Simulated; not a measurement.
Born–Oppenheimer molecular dynamics of C₃H₇BOS (13 atoms, charge 0, multiplicity 1). It goes on from the last frame of an earlier run, with new velocities.

Computed with RKS B3LYP/def2-SVP.

```yaml
ensemble: NVE (velocity Verlet)
time_step: 0.25 fs
steps_asked: 150
starting_velocities_drawn_for: 700 K
seed: 101945
```

First frame:

```xyz
13
Properties=species:S:1:pos:R:3
C -0.539 -2.558 -0.321
C -0.075 -1.395 0.043
O -0.687 -0.264 -0.259
B -0.291 1.010 -0.102
C 1.137 1.413 0.460
S -1.246 2.638 -0.521
H -1.426 -2.721 -0.914
H -0.031 -3.499 -0.067
H 0.857 -1.298 0.652
H 1.996 0.910 -0.092
H 1.326 2.505 0.522
H 1.272 1.050 1.536
H -2.470 2.322 -1.001
```

Question: What does the run give?

Answer: The run went to its last step.

| Item | Value |
| --- | --- |
| steps done | 150 |
| time covered | 37.5 fs |
| mean temperature over the second half | 515 K |
| spread of the potential energy over the second half | 9.6 meV per atom |
| mean potential energy of the second half above the start | 20.2 meV per atom |

The conserved energy stayed within 0.062 meV per atom of its start (net change 0.032 meV per atom), so the integration is sound. A run of 0.037 ps of so small a system gives no equilibrium averages.

Question: What happens to the structure?

Answer: The same pairs are bonded in the first frame and the last. Pairs count as bonded within 1.25 times the sum of covalent radii (0.12 Å more for H–H). Another seed would give other details.

Question: How do temperature and energy run in time?

Answer: 
| time (fs) | T (K) | potential energy less start (eV) | conserved less start (meV/atom) |
| --- | --- | --- | --- |
| 0.0 | 700 | 0.000 | 0.00 |
| 3.0 | 668 | 0.046 | 0.03 |
| 6.0 | 487 | 0.304 | 0.04 |
| 9.0 | 448 | 0.358 | 0.05 |
| 12.0 | 577 | 0.175 | 0.03 |
| 15.0 | 551 | 0.212 | 0.02 |
| 18.0 | 453 | 0.352 | 0.05 |
| 21.0 | 580 | 0.171 | 0.02 |
| 24.0 | 649 | 0.072 | 0.02 |
| 27.0 | 542 | 0.225 | 0.04 |
| 30.0 | 438 | 0.373 | 0.03 |
| 33.0 | 371 | 0.469 | 0.05 |
| 36.0 | 524 | 0.251 | 0.01 |

The run took 11 min on 2 threads of Arm Neoverse N1, with other jobs on the host, peak memory 0.26 GiB.
